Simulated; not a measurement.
Values are calculated unless marked as measured or tabulated.
The astatine ion At5+, 80 electrons, occupied as [Hg].

Code: a radial shooting solver on a logarithmic mesh with Libxc functionals. Model: scalar-relativistic Kohn-Sham, LDA (Slater exchange, Perdew-Wang correlation), spin-unpolarised, spherical densities, point nucleus.

Energy parts (eV):
total: -621799.63
kinetic: 710699.56
electron-nucleus: -1554368.92
Hartree: 232685.85
exchange-correlation: -10816.12

Orbitals (lengths in bohr, moments of r in powers of bohr):
orbital  occ.  eigenvalue (eV)       <r^4>      <r>
1s          2        -95927.16   2.952e-07  0.01529
2s          2        -17437.42  0.00004197  0.06431
2p          6        -14839.75  0.00003572  0.05884
3s          2        -4296.178    0.001497   0.1660
3p          6        -3559.563    0.001701   0.1686
3d         10        -2842.775    0.001305   0.1529
4s          2        -1053.433     0.03190   0.3634
4p          6        -812.2079     0.04323   0.3887
4d         10        -543.9543     0.05666   0.4066
4f         14        -250.2634     0.08063   0.4176
5s          2        -241.7081      0.6828   0.7869
5p          6        -171.7102       1.167   0.8922
5d         10         -93.9199       3.004    1.103
6s          2         -69.4860       16.95    1.770

The highest occupied level is 6s at -69.486 eV. Summed over all electrons, <r^2> = 34.30 bohr^2, which gives a Langevin (diamagnetic) susceptibility term of -27.2 x 10^-6 cm^3/mol.

The run behind this took 0.15 s of wall time on one thread (processor not recorded).
